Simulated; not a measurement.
C₂H₉BO₂S, closed shell: a nudged elastic band.

in.yaml

```yaml
crystal:
  periodic: [false, false, false]
  atoms:
    - {symbol: B, position_ang: [0.136815, -0.782807, -0.204833]}
    - {symbol: S, position_ang: [1.525946, -1.786195, 0.437830]}
    - {symbol: O, position_ang: [-0.143151, -0.989417, -1.513080]}
    - {symbol: C, position_ang: [-1.185605, -0.272651, -2.145496]}
    - {symbol: O, position_ang: [-0.598542, 0.113038, 0.503040]}
    - {symbol: C, position_ang: [-0.390946, 0.423020, 1.858807]}
    - {symbol: H, position_ang: [2.380058, 1.307911, -0.160197]}
    - {symbol: H, position_ang: [2.192689, 2.031373, -0.166621]}
    - {symbol: H, position_ang: [1.498865, -1.324686, 1.695996]}
    - {symbol: H, position_ang: [-1.220651, -0.599255, -3.184370]}
    - {symbol: H, position_ang: [-1.000604, 0.803909, -2.110987]}
    - {symbol: H, position_ang: [-2.148584, -0.475446, -1.670146]}
    - {symbol: H, position_ang: [-0.517083, -0.459928, 2.493104]}
    - {symbol: H, position_ang: [0.605622, 0.844740, 2.021571]}
    - {symbol: H, position_ang: [-1.134931, 1.166393, 2.145483]}
basis:
  gaussian: {orbitals: def2-SVP}
hamiltonian: {xc: pbe0, dispersion: d4}
neb:
  images: 5
  climbing: true
  max_iterations: 40
  initial_path: idpp
  final_atoms:
    - {symbol: B, position_ang: [-0.583576, 0.491803, -0.115793]}
    - {symbol: S, position_ang: [2.387450, -2.146885, -0.113727]}
    - {symbol: O, position_ang: [-0.483066, -0.361208, -1.155327]}
    - {symbol: C, position_ang: [-0.805636, 0.026299, -2.470697]}
    - {symbol: O, position_ang: [-0.213988, 0.015372, 1.097404]}
    - {symbol: C, position_ang: [-0.254846, 0.821470, 2.252536]}
    - {symbol: H, position_ang: [3.035659, -2.349671, 1.043073]}
    - {symbol: H, position_ang: [-0.978967, 1.620891, -0.252914]}
    - {symbol: H, position_ang: [1.345072, -1.552279, 0.490706]}
    - {symbol: H, position_ang: [0.082359, -0.067559, -3.099392]}
    - {symbol: H, position_ang: [-1.165198, 1.058850, -2.511098]}
    - {symbol: H, position_ang: [-1.580958, -0.637608, -2.858676]}
    - {symbol: H, position_ang: [0.752608, 0.910143, 2.665418]}
    - {symbol: H, position_ang: [-0.638158, 1.821777, 2.031571]}
    - {symbol: H, position_ang: [-0.898855, 0.348604, 2.997013]}
```

Launched with

```bash
dft run in.yaml --threads 2 --pin off --events-out ev --progress --plain --max-ram 20480MiB --backend cpu
```

The run's output:

```
Functional definition: PBE0
  name "PBE0"
  cite "Adamo & Barone, J. Chem. Phys. 110, 6158 (1999) doi:10.1063/1.478522"
  cite "Perdew, Burke & Ernzerhof, Phys. Rev. Lett. 77, 3865 (1996) doi:10.1103/PhysRevLett.77.3865"
  parent pbe
  parameter a = 0.25
  parameter kappa = 0.804
  parameter beta = 0.06672455060314922
  exchange = (1 - a)*pbe_x(kappa = kappa, mu = beta*pi^2/3) + a*exact_x
  correlation = pbe_c(beta = beta)
1444 factors; integrals over basis functions are off by at most 3.3e-4 eV
mean field evaluation 1: about -17802.5772 eV, gradient 5.2e1 eV
mean field evaluation 2: about -17799.2751 eV, gradient 6.8e1 eV
mean field evaluation 4: about -17808.2771 eV, gradient 2.1e0 eV
mean field evaluation 8: about -17808.3527 eV, gradient 1.2e-1 eV
mean field evaluation 16: about -17808.3527 eV, gradient 4.6e-5 eV
mean field -17808.35273112 eV, -654.4448919338 hartree, gradient 4.6e-5 eV, S^2 0.000000; 0 other end points of the search recorded, 0 dependent functions left out
the calculation of the forces begins
reference -17808.35276157 eV, -654.4448930527 hartree; 29, 29 occupied and 104, 104 virtual orbitals, 1444 factors
1444 factors; integrals over basis functions are off by at most 9.3e-4 eV
mean field evaluation 32: about -17808.0634 eV, gradient 3.0e-5 eV
mean field -17808.06344095 eV, -654.4342607159 hartree, gradient 5.4e-6 eV, S^2 0.000000; 0 other end points of the search recorded, 0 dependent functions left out
the calculation of the forces begins
reference -17808.06347329 eV, -654.4342619046 hartree; 29, 29 occupied and 104, 104 virtual orbitals, 1444 factors
WARN: NEB end point (image 0): max|allowed force component| = 5.668e-1 eV/Å (the criterion of neb.relax_end_points is 1.000e-2). That is over neb.f_tol: it is no minimum, so the barrier can be far off. Relax it first
WARN: NEB end point (image 6): max|allowed force component| = 5.277e-1 eV/Å (the criterion of neb.relax_end_points is 1.000e-2). That is over neb.f_tol: it is no minimum, so the barrier can be far off. Relax it first
1447 factors; integrals over basis functions are off by at most 3.2e-4 eV
mean field -17803.91843918 eV, -654.2819347106 hartree, gradient 6.1e-5 eV, S^2 0.000000; 0 other end points of the search recorded, 0 dependent functions left out
the calculation of the forces begins
reference -17803.91847101 eV, -654.2819358802 hartree; 29, 29 occupied and 104, 104 virtual orbitals, 1447 factors
1446 factors; integrals over basis functions are off by at most 3.3e-4 eV
mean field evaluation 64: about -17800.3733 eV, gradient 6.3e-3 eV
mean field -17800.37332011 eV, -654.1516539878 hartree, gradient 6.8e-5 eV, S^2 0.000000; 0 other end points of the search recorded, 0 dependent functions left out
the calculation of the forces begins
reference -17800.37335338 eV, -654.1516552102 hartree; 29, 29 occupied and 104, 104 virtual orbitals, 1446 factors
1442 factors; integrals over basis functions are off by at most 5.0e-4 eV
mean field -17801.02864939 eV, -654.1757368944 hartree, gradient 5.5e-5 eV, S^2 0.000000; 0 other end points of the search recorded, 0 dependent functions left out
the calculation of the forces begins
reference -17801.02868297 eV, -654.1757381286 hartree; 29, 29 occupied and 104, 104 virtual orbitals, 1442 factors
1442 factors; integrals over basis functions are off by at most 1.5e-3 eV
mean field evaluation 96: about -17803.3498 eV, gradient 6.4e-1 eV
mean field -17803.41269611 eV, -654.2633489956 hartree, gradient 2.6e-5 eV, S^2 0.000000; 0 other end points of the search recorded, 0 dependent functions left out
the calculation of the forces begins
reference -17803.41272907 eV, -654.2633502068 hartree; 29, 29 occupied and 104, 104 virtual orbitals, 1442 factors
1446 factors; integrals over basis functions are off by at most 1.6e-3 eV
mean field -17806.21574289 eV, -654.3663590648 hartree, gradient 2.7e-5 eV, S^2 0.000000; 0 other end points of the search recorded, 0 dependent functions left out
the calculation of the forces begins
reference -17806.21577457 eV, -654.3663602289 hartree; 29, 29 occupied and 104, 104 virtual orbitals, 1446 factors
NEB iter   1: max|band force component| = 3.808e0 eV/Å  barrier→ = 7.9665 eV  barrier← = 7.6287 eV  Δτ_max = 0.2000 Å  (201 SCF iters)
NEB iter   2: max|band force component| = 3.596e0 eV/Å  barrier→ = 6.4146 eV  barrier← = 6.0768 eV  Δτ_max = 0.2000 Å  (158 SCF iters)
NEB iter   3: max|band force component| = 3.954e0 eV/Å  barrier→ = 5.2521 eV  barrier← = 4.9144 eV  Δτ_max = 0.2000 Å  (156 SCF iters)
NEB iter   4: max|band force component| = 3.560e0 eV/Å  barrier→ = 4.5831 eV  barrier← = 4.2453 eV  Δτ_max = 0.2000 Å  (152 SCF iters)
NEB iter   5: max|band force component| = 6.581e0 eV/Å  barrier→ = 3.6965 eV  barrier← = 3.3587 eV  Δτ_max = 0.1010 Å  (149 SCF iters)
NEB iter   6: max|band force component| = 1.981e0 eV/Å  barrier→ = 3.1499 eV  barrier← = 2.8121 eV  Δτ_max = 0.2000 Å  (148 SCF iters)
NEB iter   7: max|band force component| = 1.657e0 eV/Å  barrier→ = 2.3510 eV  barrier← = 2.0132 eV  Δτ_max = 0.2000 Å  (147 SCF iters)
NEB iter   8: max|band force component| = 1.100e0 eV/Å  barrier→ = 1.9253 eV  barrier← = 1.5875 eV  Δτ_max = 0.1998 Å  (146 SCF iters)
NEB iter   9: max|band force component| = 9.043e-1 eV/Å  barrier→ = 1.8279 eV  barrier← = 1.4901 eV  Δτ_max = 0.2000 Å  (153 SCF iters)
NEB iter  10: max|band force component| = 1.805e0 eV/Å  barrier→ = 1.6959 eV  barrier← = 1.3581 eV  Δτ_max = 0.1000 Å  (153 SCF iters)
NEB iter  11: max|band force component| = 1.039e0 eV/Å  barrier→ = 1.4619 eV  barrier← = 1.1241 eV  Δτ_max = 0.1005 Å  (148 SCF iters)
NEB iter  12: max|band force component| = 6.358e-1 eV/Å  barrier→ = 1.3642 eV  barrier← = 1.0264 eV  CI = image 2  Δτ_max = 0.2000 Å  (146 SCF iters)
NEB iter  13: max|band force component| = 6.667e-1 eV/Å  barrier→ = 1.5245 eV  barrier← = 1.1867 eV  CI = image 2  Δτ_max = 0.1022 Å  (148 SCF iters)
NEB iter  14: max|band force component| = 8.380e-1 eV/Å  barrier→ = 1.5626 eV  barrier← = 1.2248 eV  CI = image 2  Δτ_max = 0.1986 Å  (149 SCF iters)
NEB iter  15: max|band force component| = 1.142e0 eV/Å  barrier→ = 1.6538 eV  barrier← = 1.3160 eV  CI = image 2  Δτ_max = 0.1987 Å  (147 SCF iters)
NEB iter  16: max|band force component| = 1.055e0 eV/Å  barrier→ = 1.6699 eV  barrier← = 1.3321 eV  CI = image 2  Δτ_max = 0.2000 Å  (145 SCF iters)
NEB iter  17: max|band force component| = 1.008e0 eV/Å  barrier→ = 1.6398 eV  barrier← = 1.3020 eV  CI = image 2  Δτ_max = 0.1994 Å  (150 SCF iters)
NEB iter  18: max|band force component| = 1.072e0 eV/Å  barrier→ = 1.6739 eV  barrier← = 1.3361 eV  CI = image 2  Δτ_max = 0.2000 Å  (151 SCF iters)
NEB iter  19: max|band force component| = 7.978e-1 eV/Å  barrier→ = 1.8590 eV  barrier← = 1.5213 eV  CI = image 2  Δτ_max = 0.1998 Å  (147 SCF iters)
NEB iter  20: max|band force component| = 8.750e-1 eV/Å  barrier→ = 1.8417 eV  barrier← = 1.5040 eV  CI = image 2  Δτ_max = 0.1004 Å  (145 SCF iters)
NEB iter  21: max|band force component| = 7.623e-1 eV/Å  barrier→ = 1.8075 eV  barrier← = 1.4697 eV  CI = image 2  Δτ_max = 0.1005 Å  (146 SCF iters)
NEB iter  22: max|band force component| = 2.363e-1 eV/Å  barrier→ = 1.7782 eV  barrier← = 1.4404 eV  CI = image 2  Δτ_max = 0.2000 Å  (149 SCF iters)
NEB iter  23: max|band force component| = 2.936e-1 eV/Å  barrier→ = 1.7641 eV  barrier← = 1.4263 eV  CI = image 2  Δτ_max = 0.1011 Å  (143 SCF iters)
NEB iter  24: max|band force component| = 3.609e-1 eV/Å  barrier→ = 1.7579 eV  barrier← = 1.4201 eV  CI = image 2  Δτ_max = 0.0501 Å  (146 SCF iters)
NEB iter  25: max|band force component| = 1.893e-1 eV/Å  barrier→ = 1.7529 eV  barrier← = 1.4151 eV  CI = image 2  Δτ_max = 0.0501 Å  (149 SCF iters)
NEB iter  26: max|band force component| = 1.177e-1 eV/Å  barrier→ = 1.7485 eV  barrier← = 1.4107 eV  CI = image 2  Δτ_max = 0.0501 Å  (152 SCF iters)
NEB iter  27: max|band force component| = 9.309e-2 eV/Å  barrier→ = 1.7449 eV  barrier← = 1.4071 eV  CI = image 2  Δτ_max = 0.0500 Å  (150 SCF iters)
NEB iter  28: max|band force component| = 1.099e-1 eV/Å  barrier→ = 1.7404 eV  barrier← = 1.4026 eV  CI = image 2  Δτ_max = 0.0501 Å  (150 SCF iters)
NEB iter  29: max|band force component| = 1.434e-1 eV/Å  barrier→ = 1.7352 eV  barrier← = 1.3974 eV  CI = image 2  Δτ_max = 0.0501 Å  (150 SCF iters)
NEB iter  30: max|band force component| = 1.600e-1 eV/Å  barrier→ = 1.7305 eV  barrier← = 1.3927 eV  CI = image 2  Δτ_max = 0.0500 Å  (150 SCF iters)
NEB iter  31: max|band force component| = 2.019e-1 eV/Å  barrier→ = 1.7260 eV  barrier← = 1.3883 eV  CI = image 2  Δτ_max = 0.0500 Å  (151 SCF iters)
NEB iter  32: max|band force component| = 1.583e-1 eV/Å  barrier→ = 1.7203 eV  barrier← = 1.3826 eV  CI = image 2  Δτ_max = 0.0500 Å  (151 SCF iters)
NEB iter  33: max|band force component| = 2.288e-1 eV/Å  barrier→ = 1.7151 eV  barrier← = 1.3773 eV  CI = image 2  Δτ_max = 0.0250 Å  (151 SCF iters)
NEB iter  34: max|band force component| = 1.369e-1 eV/Å  barrier→ = 1.7125 eV  barrier← = 1.3747 eV  CI = image 2  Δτ_max = 0.0500 Å  (154 SCF iters)
NEB iter  35: max|band force component| = 1.858e-1 eV/Å  barrier→ = 1.7080 eV  barrier← = 1.3702 eV  CI = image 2  Δτ_max = 0.0250 Å  (149 SCF iters)
NEB iter  36: max|band force component| = 1.969e-1 eV/Å  barrier→ = 1.7064 eV  barrier← = 1.3686 eV  CI = image 2  Δτ_max = 0.0251 Å  (153 SCF iters)
NEB iter  37: max|band force component| = 1.761e-1 eV/Å  barrier→ = 1.7046 eV  barrier← = 1.3669 eV  CI = image 2  Δτ_max = 0.0251 Å  (152 SCF iters)
NEB iter  38: max|band force component| = 1.612e-1 eV/Å  barrier→ = 1.7033 eV  barrier← = 1.3655 eV  CI = image 2  Δτ_max = 0.0501 Å  (155 SCF iters)
NEB iter  39: max|band force component| = 1.838e-1 eV/Å  barrier→ = 1.7013 eV  barrier← = 1.3635 eV  CI = image 2  Δτ_max = 0.1019 Å  (148 SCF iters)
NEB iter  40: max|band force component| = 2.001e-1 eV/Å  barrier→ = 1.7014 eV  barrier← = 1.3636 eV  CI = image 2  Δτ_max = 0.1022 Å  (148 SCF iters)
Error: NEB band did not converge after 40 iterations: max|band force component| = 2.00e-1 eV/Å (threshold 5.0e-2); raise `neb.max_iterations` in a new run, which can start from the last band evaluated (`neb.initial_path`, with `crystal.atoms` and `neb.final_atoms` set to its first and last images), add images, or start from endpoints closer to local minima. Where this run's directory can be resumed (`checkpoint.write`), a resume goes on for up to `neb.max_iterations` more; to start a new run from the last band, take its images' positions from the `neb_iteration` event of iteration 40 (`data.images[].positions_ang`), in the event stream of the run that computed that iteration (not this run's, if it was resumed behind it). With `checkpoint.write`, `steps/00-neb/state/checkpoint.json` in the run directory holds the last saved band, under `neb.evaluated.images[].positions_ang` (a band under a hybrid functional on support functions is neither saved nor resumed: `neb.initial_path` says where its path is): check the last entry of `neb.iterations` there, which is earlier than 40 if that iteration was not saved or its write failed. If the band's step has no `state` directory and holds `state.next`, a write was cut short, and the file is under `state.next` instead (behind a loss of power it can be under `state.prev`)
a run's events are kept only if it was started with --events-out <file>, and are in that file

[the SCF lines of later steps are left out]
```

The run took 12 min on 2 CPU threads of an AMD EPYC 7R13 (shared host), with 0.69 GiB of host memory at its peak.


The run did not converge within its limit.